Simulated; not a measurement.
A geometry relaxed with PBE0-D3(BJ)/def2-TZVP, charge 0, multiplicity 1:

```xyz
3

C     -0.2928     0.5263     0.0000
Cl     1.2439    -0.1567     0.0000
H     -0.9511    -0.3696     0.0000
```

Task: Write the SMILES and the bond lengths and angles.

Result: `[CH]Cl`
Bonded distances (Å): C1–Cl2 1.682, C1–H3 1.112. Angles (°): Cl2–C1–H3 102.4.
